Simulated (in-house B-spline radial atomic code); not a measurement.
Successive ionisation energies of fermium; each step leads to the configuration of the next row (after the last: [Ar] 3d10 4s2 4p1). NIST's values go from ground level to ground level; the uncertainty of those that are theory runs from under 0.1 % in few-electron ions to several per cent in heavy many-electron ones. Computed with a radial B-spline atomic code at the basis-set limit: non-relativistic Hartree-Fock, average of the configuration, point nuclei.

This level leaves out relativity, spin-orbit splitting included, which matters for heavy ions.

```tsv
ion	configuration	ionisation energy (eV)	tabulated value (eV)	tabulated kind	computed minus tabulated (eV)	highest orbital	largest mean radius (bohr)
Fm49+	[Kr] 4d10 4f5	2662.8	2590	tabulated theory	73	4f	0.30967
Fm50+	[Kr] 4d10 4f4	2747.4	2680	tabulated theory	67	4f	0.30837
Fm51+	[Kr] 4d10 4f3	2832.9	2760	tabulated theory	73	4f	0.30707
Fm52+	[Kr] 4d10 4f2	2919.5	2850	tabulated theory	69	4f	0.30577
Fm53+	[Kr] 4d10 4f1	3007.0	2950	tabulated theory	57	4f	0.30447
Fm54+	[Kr] 4d10	3416.9	3403	tabulated theory	14	4d	0.30318
Fm55+	[Kr] 4d9	3496.7	3480	tabulated theory	17	4d	0.30212
Fm56+	[Kr] 4d8	3576.9	3561	tabulated theory	16	4d	0.30107
Fm57+	[Kr] 4d7	3657.8	3647	tabulated theory	11	4d	0.30002
Fm58+	[Kr] 4d6	3739.3	3730	tabulated theory	9	4d	0.29898
Fm59+	[Kr] 4d5	3821.4	3810	tabulated theory	11	4d	0.29794
Fm60+	[Kr] 4d4	3904.0	3986	tabulated theory	-82	4d	0.29691
Fm61+	[Kr] 4d3	3987.3	4070	tabulated theory	-83	4d	0.29589
Fm62+	[Kr] 4d2	4071.1	4160	tabulated theory	-89	4d	0.29487
Fm63+	[Kr] 4d1	4155.5	4245	tabulated theory	-89	4d	0.29386
Fm64+	[Ar] 3d10 4s2 4p6	4474.0	4586	tabulated theory	-112	4p	0.29285
Fm65+	[Ar] 3d10 4s2 4p5	4554.1	4670	tabulated theory	-116	4p	0.292
Fm66+	[Ar] 3d10 4s2 4p4	4634.7	4760	tabulated theory	-125	4p	0.29115
Fm67+	[Ar] 3d10 4s2 4p3	4715.7	4840	tabulated theory	-124	4p	0.29031
Fm68+	[Ar] 3d10 4s2 4p2	4797.1	5420	tabulated theory	-623	4p	0.28948
```

Run times: 21 timed runs behind this took 0.04 to 0.19 s of wall time each (median 0.07 s), on one thread (processor not recorded).
